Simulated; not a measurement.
The numbers below are computed, except where a source is named.
Neutral hassium, configuration [Rn] 5f14 6d6 7s2 (the NIST ground configuration).

Code: a radial shooting solver on a logarithmic mesh with Libxc functionals. Model: scalar-relativistic Kohn-Sham, PBE, spin-polarised, spherical densities, point nucleus; open shells are filled with parallel spins first (spin-orbit coupling, left out, can overturn this in heavy ions); hard spherical wall at 20 bohr.

Energy parts (hartree):
total: -42625.0433
kinetic: 55473.8863
electron-nucleus: -112804.2175
Hartree: 15343.1203
exchange-correlation: -637.8324

Orbitals (lengths in bohr, moments of r in powers of bohr; <r^-3> diverges for s and p1/2):
| orbital | occ. | eigenvalue (hartree) | <r^-3> | <r^4> |
|---|---|---|---|---|
| 1s down | 1 | -6437.066 | - | 7.694e-08 |
| 1s up | 1 | -6437.066 | - | 7.694e-08 |
| 2s up | 1 | -1287.319 | - | 9.620e-06 |
| 2s down | 1 | -1287.315 | - | 9.620e-06 |
| 2p up | 3 | -985.6993 | 97690 | 0.00001108 |
| 2p down | 3 | -985.6960 | 97690 | 0.00001108 |
| 3s up | 1 | -341.0928 | - | 0.0003417 |
| 3s down | 1 | -341.0916 | - | 0.0003417 |
| 3p up | 3 | -260.3199 | 25310 | 0.0004875 |
| 3p down | 3 | -260.3187 | 25310 | 0.0004875 |
| 3d up | 5 | -208.6427 | 2337 | 0.0003892 |
| 3d down | 5 | -208.6403 | 2337 | 0.0003892 |
| 4s up | 1 | -95.18489 | - | 0.006448 |
| 4s down | 1 | -95.18198 | - | 0.006448 |
| 4p up | 3 | -69.07239 | 7223 | 0.01019 |
| 4p down | 3 | -69.06982 | 7223 | 0.01019 |
| 4d up | 5 | -49.38611 | 625.4 | 0.01241 |
| 4d down | 5 | -49.38300 | 625.4 | 0.01241 |
| 4f up | 7 | -30.54735 | 146.3 | 0.01163 |
| 4f down | 7 | -30.54440 | 146.3 | 0.01163 |
| 5s up | 1 | -23.59609 | - | 0.09678 |
| 5s down | 1 | -23.58892 | - | 0.09680 |
| 5p up | 3 | -15.03477 | 1996 | 0.1749 |
| 5p down | 3 | -15.02866 | 1995 | 0.1748 |
| 5d up | 5 | -8.01019 | 149.8 | 0.3124 |
| 5d down | 5 | -8.00433 | 149.8 | 0.3115 |
| 6s up | 1 | -3.88632 | - | 1.935 |
| 6s down | 1 | -3.85551 | - | 1.895 |
| 6p up | 3 | -1.75193 | 349.4 | 5.318 |
| 6p down | 3 | -1.69051 | 358.5 | 5.179 |
| 5f up | 7 | -1.57434 | 23.27 | 1.035 |
| 5f down | 7 | -1.55961 | 23.45 | 0.9978 |
| 7s up | 1 | -0.30984 | - | 111.3 |
| 7s down | 1 | -0.24766 | - | 141.4 |
| 6d up | 5 | -0.21841 | 12.17 | 48.49 |
| 6d down | 1 | -0.14058 | 11.74 | 67.82 |
| 7p up | 0 | -0.04772 | 18.35 | 1247 |
| 7p down | 0 | -0.02728 | 11.95 | 2326 |

The highest occupied level is 6d down at -3.825 eV. Summed over all electrons, <r^2> = 82.96 bohr^2, which gives a Langevin (diamagnetic) susceptibility term of -65.7 x 10^-6 cm^3/mol. The density falls to 0.001 e/bohr^3 at r = 4.61 bohr. The pressure on the wall is 4.56e-09 GPa.

The calculation behind this took 0.56 s on one thread (processor not recorded).
